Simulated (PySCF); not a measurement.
Correlation energy of Rn⁺ (radon, charge +1)

[Xe] 4f14 5d10 6s1 6p5 6d1, one real determinant (an excited configuration). Calculation: PySCF 2.14, in aug-cc-pVQZ-PP with ECP60MDF; a scalar-relativistic core potential. Frozen: 5s2 5p6 5d10; 7 electrons correlated.

MP2 pair energies summed by pair of shells (mhartree):

```tsv
pair	energy	share (%)
6p-6p	-103.54	69.5
6p-6d	-29.65	19.9
6s-6p	-14.92	10.0
6s-6d	-0.92	0.6
```

Total MP2 correlation energy: -149.03 mhartree.

Same-spin part -28.67 and opposite-spin part -120.36 mhartree; SCS-MP2 scales them by 1/3 and 6/5 to -153.98 mhartree.

The reference is one real determinant that mixes LS terms of this configuration.
